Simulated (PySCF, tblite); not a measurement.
Isomers of C6H15PS, one GFN2-xTB conformer each. Single-point energies are computed at PBE0/pcSseg-1 (PySCF, gas phase, no added dispersion term), electronic only.

```tsv
SMILES	GFN2-xTB relative energy (kJ/mol)
CCCCPCSC	144.1
CCP(=S)(CC)CC	15.2
CC(C)[PH](=S)C(C)C	5.1
CC[C@H](C)P(C)(C)=S	7.6
CSCPC(C)(C)C	146.5
CSCP(C)C(C)C	148.4
CC[P@@H](=S)C(C)(C)C	0.0
CCC(C)(C)[P@@H](C)=S	5.1
```

Conformers: `[CH3:1][CH2:2][CH2:3][CH2:4][PH:5][CH2:6][S:7][CH3:8]` with C1–C2–C3–C4 -179°, C2–C3–C4–P5 -179°, C3–C4–P5–C6 -166°, C4–P5–C6–S7 168°, P5–C6–S7–C8 67°; `[CH3:1][CH2:2][P:3](=[S:4])([CH2:5][CH3:6])[CH2:7][CH3:8]` with C1–C2–P3–S4 -58°, C2–P3–C5–C6 -176°, C2–P3–C7–C8 55°; `[CH3:1][CH:2]([CH3:3])[PH:4](=[S:5])[CH:6]([CH3:7])[CH3:8]` with C1–C2–P4–S5 -56°, C2–P4–C6–C7 69°; `[CH3:1][CH2:2][C@H:3]([CH3:4])[P:5]([CH3:6])([CH3:7])=[S:8]` with C1–C2–C3–C4 -67°, C2–C3–P5–C6 -174°; `[CH3:1][S:2][CH2:3][PH:4][C:5]([CH3:6])([CH3:7])[CH3:8]` with C1–S2–C3–P4 155°, S2–C3–P4–C5 73°; `[CH3:1][S:2][CH2:3][P:4]([CH3:5])[CH:6]([CH3:7])[CH3:8]` with C1–S2–C3–P4 -172°, S2–C3–P4–C5 -68°, C3–P4–C6–C7 -73°; `[CH3:1][CH2:2][P@@H:3](=[S:4])[C:5]([CH3:6])([CH3:7])[CH3:8]` with C1–C2–P3–S4 55°; `[CH3:1][CH2:2][C:3]([CH3:4])([CH3:5])[P@@H:6]([CH3:7])=[S:8]` with C1–C2–C3–C4 -61°, C2–C3–P6–C7 44°.

Q: What does PBE0/pcSseg-1 give for the same structures?

A: 
| SMILES | PBE0/pcSseg-1 E (Eh) | PBE0/pcSseg-1 (kJ/mol) | GFN2-xTB (kJ/mol) | point group |
| --- | --- | --- | --- | --- |
| CC[C@H](C)P(C)(C)=S | -976.63449 | 0.0 | 7.6 | C1 |
| CCP(=S)(CC)CC | -976.63332 | 3.1 | 15.2 | near Cs |
| CC[P@@H](=S)C(C)(C)C | -976.62119 | 34.9 | 0.0 | C1 |
| CC(C)[PH](=S)C(C)C | -976.61994 | 38.2 | 5.1 | C1 |
| CCC(C)(C)[P@@H](C)=S | -976.61875 | 41.3 | 5.1 | C1 |
| CSCP(C)C(C)C | -976.58545 | 128.8 | 148.4 | C1 |
| CCCCPCSC | -976.58051 | 141.7 | 144.1 | C1 |
| CSCPC(C)(C)C | -976.57850 | 147.0 | 146.5 | C1 |

GFN2-xTB puts CC[P@@H](=S)C(C)(C)C lowest instead; measured from each level's own lowest isomer, the values differ by up to 36.2 kJ/mol (CCC(C)(C)[P@@H](C)=S: 5.1 against 41.3). Neighbours about 10 kJ/mol apart or less (CC[C@H](C)P(C)(C)=S and CCP(=S)(CC)CC; CC[P@@H](=S)C(C)(C)C and CC(C)[PH](=S)C(C)C; CC(C)[PH](=S)C(C)C and CCC(C)(C)[P@@H](C)=S; CCCCPCSC and CSCPC(C)(C)C) can change places with a better method, another conformer or zero-point energy.

Q: Which frontier levels, dipoles and rotational constants go with these structures?

A: 
| SMILES | HOMO (eV, PBE0/pcSseg-1) | LUMO (eV) | dipole (D) | A, B, C (MHz) |
| --- | --- | --- | --- | --- |
| CC[C@H](C)P(C)(C)=S | -6.27 | 0.89 | 4.63 | 1810, 932.9, 916.4 |
| CCP(=S)(CC)CC | -6.22 | 0.78 | 4.80 | 1415, 1249, 910.4 |
| CC[P@@H](=S)C(C)(C)C | -6.44 | 0.66 | 4.50 | 1801, 1113, 839.6 |
| CC(C)[PH](=S)C(C)C | -6.43 | 0.69 | 4.55 | 1669, 1148, 817.4 |
| CCC(C)(C)[P@@H](C)=S | -6.37 | 0.66 | 4.82 | 1951, 1043, 892.8 |
| CSCP(C)C(C)C | -6.32 | 0.83 | 2.46 | 2710, 699.3, 596.8 |
| CCCCPCSC | -6.21 | 0.59 | 1.84 | 5739, 395.0, 386.1 |
| CSCPC(C)(C)C | -6.22 | 0.53 | 1.21 | 2716, 724.2, 682.5 |

Q: What happens when harmonic zero-point energies from GFN2-xTB frequencies are added?

A: 
| SMILES | ZPE (kJ/mol) | electronic (kJ/mol) | with ZPE (kJ/mol) |
| --- | --- | --- | --- |
| CC[C@H](C)P(C)(C)=S | 515.3 | 0.0 | 0.0 |
| CCP(=S)(CC)CC | 517.8 | 3.1 | 5.6 |
| CC[P@@H](=S)C(C)(C)C | 514.7 | 34.9 | 34.3 |
| CC(C)[PH](=S)C(C)C | 515.7 | 38.2 | 38.6 |
| CCC(C)(C)[P@@H](C)=S | 515.0 | 41.3 | 41.0 |
| CSCP(C)C(C)C | 511.4 | 128.8 | 124.8 |
| CCCCPCSC | 512.2 | 141.7 | 138.6 |
| CSCPC(C)(C)C | 509.6 | 147.0 | 141.3 |

The zero-point energies span 8.2 kJ/mol. The order is unchanged.

Q: As an exercise, what shares would exp(−E/RT) give at 1000 K from these electronic energies alone (no entropy, no degeneracies)?

A: RT = 8.314 kJ/mol: CC[C@H](C)P(C)(C)=S 58.1 %, CCP(=S)(CC)CC 40.1 %, CC[P@@H](=S)C(C)(C)C 0.9 %, CC(C)[PH](=S)C(C)C 0.6 %, CCC(C)(C)[P@@H](C)=S 0.4 %, CSCP(C)C(C)C under 0.1 %, CCCCPCSC under 0.1 %, CSCPC(C)(C)C under 0.1 %.

Wall times with 23 atoms in the input, where recorded: PBE0/pcSseg-1 NMR shielding in PySCF (8 runs), 41 s to 2.3 min each. They ran on one thread of various Arm Neoverse and Intel Xeon processors (where recorded). Each time covers all that its run computed. Some hosts were shared, so the times are rough.
